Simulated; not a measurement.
Results of a calculation; reference values are marked as such.
Q: Species: Np2+. Configuration: [Xe] 4f14 5d10 5f5 6p6 7p2 (not the ground configuration). Code: a radial shooting solver on a logarithmic mesh with Libxc functionals. Model: Dirac Kohn-Sham, HCTH/407, spin-unpolarised, spherical densities, point nucleus; open shells fill j = l - 1/2 first. Some entries of the table are withheld. Estimate them.

| orbital | occ. | eigenvalue (Ry) | <1/r> (bohr^-1) |
|---|---|---|---|
| 1s1/2 | 2 | -8741.511 | 125.5 |
| 2s1/2 | 2 | -1641.692 | 31.78 |
| 2p1/2 | 2 | -1583.582 | 31.65 |
| 2p3/2 | 4 | -1286.544 | 23.08 |
| 3s1/2 | 2 | (1) | (2) |
| 3p1/2 | 2 | -390.9729 | 11.43 |
| 3p3/2 | 4 | -322.2921 | 9.160 |
| 3d3/2 | 4 | -280.8337 | 9.068 |
| 3d5/2 | 6 | -266.9676 | 8.615 |
| 4s1/2 | 2 | -108.3532 | 4.949 |
| 4p1/2 | 2 | -96.43951 | 4.834 |
| 4p3/2 | 4 | -78.40346 | 4.052 |
| 4d3/2 | 4 | -59.51301 | 3.876 |
| 4d5/2 | 6 | -56.20247 | 3.717 |
| 4f5/2 | 6 | -31.31684 | (3) |
| 4f7/2 | 8 | -30.44412 | (4) |
| 5s1/2 | 2 | -25.49692 | 2.203 |
| 5p1/2 | 2 | -20.83180 | 2.090 |
| 5p3/2 | 4 | -16.49934 | 1.799 |
| 5d3/2 | 4 | -9.68230 | 1.578 |
| 5d5/2 | 6 | -9.03677 | 1.518 |
| 6s1/2 | 0 | (5) | 0.9407 |
| 6p1/2 | 2 | -3.83989 | 0.8420 |
| 6p3/2 | 4 | -3.07597 | 0.7280 |
| 5f5/2 | 5 | (6) | 1.018 |
| 5f7/2 | 0 | (7) | 0.9946 |
| 6d3/2 | 0 | -1.44943 | (8) |
| 6d5/2 | 0 | -1.37871 | (9) |
| 7p1/2 | 2 | -1.02615 | 0.3326 |
| 7p3/2 | 0 | -0.90450 | 0.2968 |
| 6f5/2 | 0 | -0.44096 | 0.2250 |
| 6f7/2 | 0 | -0.43777 | 0.2235 |

A: 
(1) 3s1/2 eigenvalue (Ry): -417.3434
(2) 3s1/2 <1/r> (bohr^-1): 11.54
(3) 4f5/2 <1/r> (bohr^-1): 3.456
(4) 4f7/2 <1/r> (bohr^-1): 3.396
(5) 6s1/2 eigenvalue (Ry): -5.23041
(6) 5f5/2 eigenvalue (Ry): -1.91903
(7) 5f7/2 eigenvalue (Ry): -1.84117
(8) 6d3/2 <1/r> (bohr^-1): 0.5313
(9) 6d5/2 <1/r> (bohr^-1): 0.5104

Run time: the calculation behind this took 0.25 s (wall time) on one thread (processor not recorded).
